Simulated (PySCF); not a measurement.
Atomic charges against the basis set

Compound: C₄H₆AlCl.
SMILES with atom numbers: `[CH3:1][C:2]#[C:3][Al:4]([CH3:5])[Cl:6]` (hydrogens: H7, H8, H9 on C1; H10, H11, H12 on C5)

PBE0 throughout (PySCF), one geometry, spherical d and f functions. Isolated species at its PBE0-D3(BJ)/def2-SVP geometry, gas phase. Atoms taken as equivalent share a column and are averaged. The first 7 of 8 kinds of atom are listed.

Mulliken charges (e):

```
        basis  functions      C1      C2      C3     Al4      C5     Cl6  H7/H8/H9
       STO-3G         44  -0.254  -0.057  -0.321  +1.006  -0.445  -0.448    +0.104
        6-31G         74  -0.554  -0.143  -0.287  +0.966  -0.883  -0.364    +0.214
     pcSseg-0         74  -0.584  -0.270  -0.484  +1.466  -1.262  -0.463    +0.272
       6-31G*        104  -0.653  +0.299  -0.332  +0.498  -0.799  -0.291    +0.220
      cc-pVDZ        122  -0.024  +0.091  -0.376  +0.392  -0.309  -0.250    +0.088
     def2-SVP        122  +0.009  -0.022  -0.435  +0.728  -0.450  -0.307    +0.078
  aug-cc-pVDZ        200  +0.355  +0.364  -0.676  +0.523  +0.325  -0.306    -0.004
6-311+G(2d,p)        214  -0.688  +0.534  -1.363  +1.537  -0.829  -0.227    +0.179
    def2-TZVP        234  -0.486  +0.042  -0.259  +0.628  -0.597  -0.272    +0.165
      cc-pVTZ        272  -0.319  +0.024  -0.203  +0.450  -0.416  -0.243    +0.126
     IGLO-III        288  -0.347  -0.079  -0.298  +0.970  -0.684  -0.412    +0.141
     pcSseg-2        314  -0.004  +0.124  -0.582  +0.869  -0.406  -0.376    +0.063
```

IAO charges (e):

```
        basis  functions      C1      C2      C3     Al4      C5     Cl6  H7/H8/H9
       STO-3G         44  -0.418  -0.017  -0.426  +1.124  -0.749  -0.378    +0.155
        6-31G         74  -0.454  +0.037  -0.425  +0.945  -0.815  -0.346    +0.181
     pcSseg-0         74  -0.444  +0.030  -0.431  +0.973  -0.819  -0.346    +0.178
       6-31G*        104  -0.434  +0.033  -0.443  +1.008  -0.806  -0.364    +0.174
      cc-pVDZ        122  -0.434  +0.027  -0.440  +1.004  -0.804  -0.359    +0.174
     def2-SVP        122  -0.426  +0.029  -0.441  +1.008  -0.800  -0.353    +0.170
  aug-cc-pVDZ        200  -0.442  +0.024  -0.444  +1.018  -0.820  -0.365    +0.178
6-311+G(2d,p)        214  -0.445  +0.025  -0.453  +1.036  -0.830  -0.368    +0.179
    def2-TZVP        234  -0.444  +0.025  -0.453  +1.043  -0.832  -0.370    +0.178
      cc-pVTZ        272  -0.445  +0.025  -0.451  +1.038  -0.830  -0.370    +0.178
     IGLO-III        288  -0.446  +0.024  -0.453  +1.038  -0.832  -0.364    +0.179
     pcSseg-2        314  -0.445  +0.027  -0.454  +1.041  -0.833  -0.370    +0.179
```

Question: Which scheme is steadiest as the basis changes?

Answer: Largest range over the bases for any column: IAO 0.18 e, Mulliken 1.59 e. IAO charges move least and Mulliken charges most, counted in e. Without the minimal STO-3G basis the ranges are IAO 0.10, Mulliken 1.59 e.

Question: How much do the charges still move between the two largest bases, IGLO-III and pcSseg-2?

Answer: At most, over all atoms: Mulliken 0.343 e, IAO 0.006 e.

Question: What do the same runs give for the total energy, the frontier levels and the dipole moment?

Answer: 
```tsv
basis	energy (Eh)	HOMO (eV)	LUMO (eV)	μ (D)
STO-3G	-848.4958	-5.44	2.72	3.07
6-31G	-858.1417	-7.67	-1.28	3.84
pcSseg-0	-857.1247	-7.92	-1.30	3.65
6-31G*	-858.2057	-7.51	-1.07	3.19
cc-pVDZ	-858.2520	-7.57	-1.10	2.90
def2-SVP	-857.9130	-7.62	-1.06	2.81
aug-cc-pVDZ	-858.2645	-7.69	-1.22	2.90
6-311+G(2d,p)	-858.3093	-7.71	-1.20	2.88
def2-TZVP	-858.3247	-7.68	-1.13	2.81
cc-pVTZ	-858.3303	-7.66	-1.12	2.85
IGLO-III	-858.3222	-7.66	-1.09	2.64
pcSseg-2	-858.3389	-7.72	-1.19	3.02
```

The dipole is fixed by the density alone, so its range of 1.20 D shows that the density itself changes with the basis, not only its division among atoms.

Cost: 12 timed runs behind this (inputs of 12 atoms) took 3 to 46 s of wall time each (median 15 s), on one thread of Arm Neoverse V2. Among them: PBE0/STO-3G NMR shielding, 3 s; PBE0/6-31G NMR shielding, 5.6 s; PBE0/def2-SVP NMR shielding, 8.6 s; PBE0/6-311+G(2d,p) NMR shielding, 21 s; PBE0/IGLO-III NMR shielding, 33 s; PBE0/pcSseg-2 NMR shielding, 46 s. Each time covers all that its run computed. The hosts were shared with other jobs.
